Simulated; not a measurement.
Q: Species: Cm. Configuration: [Rn] 5f7 6d1 7s2 (the NIST ground configuration). Method: scalar-relativistic Kohn-Sham, PBE, spin-polarised, spherical densities, finite nucleus; open shells are filled with parallel spins first (spin-orbit coupling, left out, can overturn this in heavy ions); Fermi nuclear charge, rms radius 5.8153 fm; hard spherical wall at 15 bohr; computed with a radial shooting solver on a logarithmic mesh with Libxc functionals. Some entries of the table are withheld. Estimate them.

orbital  occ.  eigenvalue (hartree)  <r^2> (bohr^2)
1s down     1             -4729.700       0.0002317
1s up       1             -4729.700       0.0002317
2s up       1             -899.2201        0.003441
2s down     1             -899.2188        0.003441
2p up       3             -735.9137        0.003149
2p down     3             -735.9125        0.003149
3s up       1             -230.2637         0.02205
3s down     1             -230.2333         0.02205
3p up       3             -185.3702         0.02404
3p down     3             -185.3382         0.02404
3d up       5             -148.8293         0.02010
3d down     5             -148.8041         0.02009
4s up       1             -60.21457          0.1008
4s down     1             -60.19495          0.1008
4p up       3             -45.56623          0.1189
4p down     3             -45.55003          0.1189
4d up       5             -31.67073          0.1291
4d down     5             -31.65267          0.1290
4f up       7             -17.27225          0.1250
4f down     7             -17.24315          0.1249
5s up       1             -13.74319          0.4215
5s down     1             -13.64659          0.4193
5p up       3              -9.12988          0.5394
5p down     3              -9.00409          0.5358
5d up       5              -4.49509          0.7367
5d down     5              -4.34343          0.7322
6s up       1              -2.10306           2.009
6s down     1              -1.95464           2.050
6p up       3              -0.99221           3.146
6p down     3              -0.87835           3.288
5f up       7              -0.30118           1.817
7s up       1              -0.17604           16.05
5f down     0              -0.14848           2.053
7s down     1              -0.14641           18.01
6d up       1              -0.09025           11.34
7p up       0              -0.04461           36.54
6d down     0              -0.04449           16.02
7p down     0              -0.03235           41.60
7d up       0               0.04108           84.05
7d down     0               0.04832           86.31
6f up       0                   (1)           92.10
6f down     0                   (2)           93.76

A: 
(1) 6f up eigenvalue (hartree): 0.07449
(2) 6f down eigenvalue (hartree): 0.07637

Timing: the run behind this took 0.47 s on one thread (processor not recorded).
